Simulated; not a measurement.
Consider the ligand exchange at a B–C bond: `BCCS` + CH₃NH₂ → `BNC` + `CCS`.

Computed with an electronic-structure code on PBE0-D4/def2-TZVP structures; ΔE is electronic, products minus reactants. CCSD(T)/CBS is the MP2 limit (def2-TZVPP, def2-QZVPP) plus CCSD(T) − MP2 in def2-TZVPP, frozen cores. DFT in def2-TZVPP. B3LYP here is the variant with VWN-RPA as its local correlation; programs differ in this. HSE06 is defined as in plane-wave codes. Each species was taken in one conformer, which may not be the lowest.

`BCCS`:

```xyz
11

B    -0.661    0.559    1.550
C    -0.119   -0.345    0.410
C     0.183    0.319   -0.921
S     0.568   -0.823   -2.277
H    -0.805    0.100    2.647
H    -0.976    1.700    1.359
H    -0.891   -1.123    0.276
H     0.745   -0.921    0.769
H    -0.689    0.873   -1.279
H     0.994    1.043   -0.824
H     1.650   -1.382   -1.711
```

CH₃NH₂:

Z-matrix (Å, degrees):
```
C
N 1 1.453
H 1 1.092 2 109.4
H 1 1.100 2 115.4 3 -121.6
H 1 1.092 2 109.4 3 116.8
H 2 1.012 1 110.6 3 62.6
H 2 1.012 1 110.6 3 -179.3
```

`BNC`:

Z-matrix (Å, degrees):
```
C
N 1 1.444
H 1 1.090 2 109.0
H 1 1.094 2 111.6 3 119.5
H 1 1.094 2 111.6 3 -119.5
B 2 1.383 1 126.9 3 0.1
H 2 1.008 1 113.9 3 -179.9
H 6 1.197 2 118.8 1 180.0
H 6 1.199 2 118.9 1 -0.0
```

`CCS`:

Z-matrix (Å, degrees):
```
C
C 1 1.514
H 1 1.094 2 110.6
H 1 1.091 2 111.0 3 120.4
H 1 1.093 2 111.0 3 -119.6
S 2 1.813 1 114.1 3 -177.2
H 2 1.092 1 111.5 3 58.7
H 2 1.093 1 110.8 3 -60.2
H 6 1.343 2 96.8 1 -62.2
```

CCSD(T)/CBS gives -159.0 kJ/mol.

Question: Another level gave -159.8 kJ/mol. Which?
A. B3LYP/def2-TZVPP
B. HSE06-D4/def2-TZVPP
C. LDA (SPW92)/def2-TZVPP
D. HF/def2-TZVPP

Answer: B. HSE06-D4 -159.8, LDA (SPW92) -172.4, HF/def2-TZVPP -154.1, B3LYP -164.5 kJ/mol.

Question: What do rigid-rotor, harmonic-oscillator terms from PBE0-D4/def2-TZVP frequencies (298.15 K, 1 bar) make of the CCSD(T)/CBS value? (Best estimate.)

Answer: the program gave: ΔZPE = +7.9 kJ/mol, ΔH = -153.5 kJ/mol, ΔS = -15 J/(mol·K), ΔG = -149.1 kJ/mol.

Largest T1 diagnostic among the species: 0.012.

From BLYP to BHLYP (50 % exact exchange), in def2-TZVPP and without D4, ΔE moves by +4.1 kJ/mol. At CCSD(T), def2-SVP lies −18.8 kJ/mol from the extrapolated value and def2-TZVPP −2.1 kJ/mol. In def2-TZVPP, CCSD(T) changes the Hartree–Fock value by −7.0 kJ/mol (the triples alone add −1.9 kJ/mol) and MP2 changes it by −8.2 kJ/mol.

CCSD(T)/CBS has its own doubt, a few kJ/mol and more with outer-core shells, so smaller differences from it don't rank the levels.

Wall times of runs on species here (7 to 11 atoms): CCSD(T)/def2-SVP single point (4 runs), 0.6 to 5.5 s each; PBE0-D4/def2-TZVPP single point (4 runs), 0.85 to 4.6 s each; MP2/def2-QZVPP single point (4 runs), 4.6 to 40 s each; PBE0-D4/def2-TZVP relaxation (4 runs), 4.4 to 68 s each; CCSD(T)/def2-TZVPP single point (4 runs), 7 s to 9.3 min each; PBE0-D4/def2-TZVP vibrational analysis (4 runs), 25 s to 3.6 min each. They ran on 2 to 4 threads of various Arm Neoverse and Intel Xeon processors (where recorded). Some hosts were shared, so the times are rough. The program was a development build.
